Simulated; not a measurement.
The numbers below are computed, except where a source is named.
Q: Species: Am II. Configuration: [Rn] 5f8 (not the ground configuration). Code: a radial shooting solver on a logarithmic mesh with Libxc functionals. Model: scalar-relativistic Kohn-Sham, BLYP, spin-unpolarised, spherical densities, finite nucleus; Fermi nuclear charge, rms radius 5.9048 fm. Some entries of the table are withheld. Estimate them.

orbital,occ.,eigenvalue (eV),<1/r> (bohr^-1),<r^2> (bohr^2)
1s,2,-125411.6,130.0,0.0002390
2s,2,-23743.95,30.67,0.003553
2p,6,-19513.47,25.17,0.003231
3s,2,-6057.327,11.27,0.02276
3p,6,-4891.461,9.739,0.02471
3d,10,-3925.882,9.001,0.02063
4s,2,-1572.114,4.932,0.1043
4p,6,-1191.579,4.304,(1)
4d,10,-824.6771,3.888,0.1333
4f,14,-442.0634,3.548,0.1300
5s,2,-353.8090,2.250,0.4383
5p,6,-234.1641,1.931,(2)
5d,10,-112.6494,1.608,0.7742
6s,2,-53.1176,0.9446,2.186
6p,6,-25.9178,0.7261,3.576
5f,8,-4.8767,0.9634,2.934

A: 
(1) 4p <r^2> (bohr^2): 0.1227
(2) 5p <r^2> (bohr^2): 0.5605

Cost: the run behind this took 0.15 s of wall time on one thread (processor not recorded).
